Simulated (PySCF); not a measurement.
**Ionisation energy of Np⁹²⁺ by level of theory**

Np⁹²⁺ 1s1 (2S) → Np⁹³⁺ (bare nucleus), as a difference of total energies. All numbers are calculated (PySCF 2.14, scalar relativity by spin-free X2C-1e, in an even-tempered Gaussian basis (16 s from 340 bohr⁻², ratio 2.2; 7 p from 520 bohr⁻², ratio 2.4; 4 d from 1500 bohr⁻², ratio 2.4; 3 f from 2300 bohr⁻², ratio 2.4; 3 g from 3500 bohr⁻², ratio 2.4)). The calculations carry no spin-orbit coupling.

```json
{"method": "UHF", "ionisation energy (eV)": "135480.0", "difference from reference (eV)": "+278.0"}
{"method": "LDA", "ionisation energy (eV)": "135352.5", "difference from reference (eV)": "+150.5"}
{"method": "PBE", "ionisation energy (eV)": "135510.5", "difference from reference (eV)": "+308.5"}
{"method": "PBE0", "ionisation energy (eV)": "135502.9", "difference from reference (eV)": "+300.9"}
{"method": "r2SCAN", "ionisation energy (eV)": "135506.1", "difference from reference (eV)": "+304.1"}
{"method": "revPBE", "ionisation energy (eV)": "135528.6", "difference from reference (eV)": "+326.6"}
{"method": "TPSS", "ionisation energy (eV)": "135509.4", "difference from reference (eV)": "+307.4"}
```

Reference: 135202 ± 4 eV (theoretical estimate listed by NIST; NIST Atomic Spectra Database, ionization energies).

For one electron Hartree-Fock is exact for this Hamiltonian up to the basis; QED and nuclear recoil make up the gap, and the density functionals add self-interaction.
